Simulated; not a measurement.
Starting geometry of a relaxation: [CH2N]+ (intended: SMILES C#[NH+]), every atom displaced at random, sigma 0.30 A.

```xyz
4

C      0.8050     0.0235     0.2418
N     -0.5525     0.3143    -0.0661
H      1.5721    -0.4947     0.0298
H     -1.8246     0.1569    -0.2056
```
Charge +1, spin multiplicity 1.

The numbers are results of frozen-core CCSD(T)/def2-TZVP, restricted, not measurements.

After 9 energy evaluations the energy has fallen by 103.0 kcal/mol and the intended bonds are there. Against the start: Newly counted as bonds: N2–H4 (1.29 → 1.02 Å). The end point (C∞v): minimum.

Final geometry:
```xyz
4

C      0.5406    -0.1098     0.0436
N     -0.5729     0.1163    -0.0461
H      1.5987    -0.3248     0.1286
H     -1.5665     0.3183    -0.1262
```

Bonds are judged by distance (1.2 times the sum of covalent radii, 1.32 for bridging hydrogen, 1.5 where pieces are held stiffly; atoms across a flat four-ring of two O, N, S or halogen bridges, and doubly bridged s-block atoms, are not joined).
